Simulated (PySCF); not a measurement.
## Computed properties of C3H2F2O2, SMILES O1C(=C)OC1(F)F

C3H2F2O2, SMILES C=C1OC(F)(F)O1. Coordinates come from a TPSSh-D3(BJ)/def2-SVP optimisation. This is a generated structure with no PubChem entry under its InChIKey; it may be hypothetical. Other conformers were not sampled. All values are computed for the isolated molecule unless a solvent is named; none is compared with measurement here.

**Structure.** The optimised structure has C2v symmetry. All 21 harmonic modes at TPSSh-D3(BJ)/def2-SVP (PySCF) are real, so it is a minimum. With heavy atoms numbered as in [CH2:1]=[C:2]1[O:3][C:4]([F:5])([F:6])[O:7]1, the shortest bond between them is C1–C2 at 1.322 Å and the longest C4–O7 at 1.399 Å.

**Vibrations.** The strongest infrared lines (harmonic, unscaled, degenerate partners summed) lie at 1285 cm⁻¹ (938 km/mol, C 78 %, F 11 %), 1271 cm⁻¹ (353 km/mol, C 77 %, F 21 %), 1833 cm⁻¹ (217 km/mol, C 95 %). The softest mode is at 122 cm⁻¹ and the zero-point energy is 32.5 kcal/mol.

**Electronic structure.** ωB97X/def2-TZVP (PySCF) places the frontier levels at -10.00 and 2.65 eV, a gap of 12.65 eV, and gives a dipole moment of 1.27 D and a mean polarisability of 42.5 bohr³. PBE/def2-TZVP (PySCF) at the same geometry gives -6.33 and -0.59 eV, so its gap is 6.91 eV narrower. An orbital gap is neither the optical nor the fundamental gap.

**Excitations.** TDDFT-PBE0/def2-SVPD (PySCF) has S1 at 7.15 eV (173 nm, f = 0.022, weak); the most intense of the 10 singlets computed lies at 7.66 eV (f = 0.47). T1 (TDA) is at 4.67 eV. TDDFT-PBE/def2-SVPD (PySCF) puts S1 at 6.48 eV. No vertical singlet excitation falls in the visible range (under 3.1 eV).

**NMR.** GIAO shifts at B3LYP/pcSseg-1 (PySCF) (non-relativistic, atoms alike by connectivity averaged): ¹³C from 67.5 to 169.5 ppm against TMS; ¹H at 4.4 ppm against TMS; ¹⁹F at -77.3 ppm against CFCl3.
